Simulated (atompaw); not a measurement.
# LDA (PW92) PAW (atompaw) dataset for hafnium, scalar-relativistic all-electron reference.

| Quantity | Value |
| --- | --- |
| Element | hafnium |
| Generator | atompaw 4.2.0.5 |
| Type | PAW |
| Functional | LDA (PW92) |
| Relativity | scalar-relativistic |
| Frozen core | [Xe] 4f14 |
| Valence charge | 4 |
| Reference configuration | 5d2.5 6s1.5 6p0 |
| Partial waves | 6s (bound); 6s channel at 0.55 Ry; 6p (bound, empty); 6p channel at 0.45 Ry; 5d (bound); 5d channel at 1 Ry; 5f channel at 0.1 Ry |
| Local potential | troulliermartins scheme with l = 4 at 0 Ry, radius 3.00 bohr |
| Core correction | smooth core density matched at 2.80 bohr |
| Augmentation charge | besselshape compensation charge, radius 2.30 bohr; PAW radius 3.00 bohr; waves and projectors: bloechl |

All-electron outer shells of the reference configuration (LDA (PW92), scalar-relativistic, ld1.x):

```tsv
shell	level (eV)	outermost node (bohr)	outermost maximum (bohr)
5p	-35.01	0.60	1.16
4f	-16.28	–	0.45
6s	-5.06	1.37	2.89
5d	-2.47	0.67	1.73
6p	-1.40	1.67	4.15
```

(1) Is a potential produced?

Answers

(1) No. atompaw 4.2.0.5 stopped with "atompaw: The overlap operator has at least one negative eigenvalue!": the overlap operator built from these waves and projectors is not positive definite.

Time and hardware: the atompaw run behind this lasted 47 s of wall time on one thread (processor not recorded).
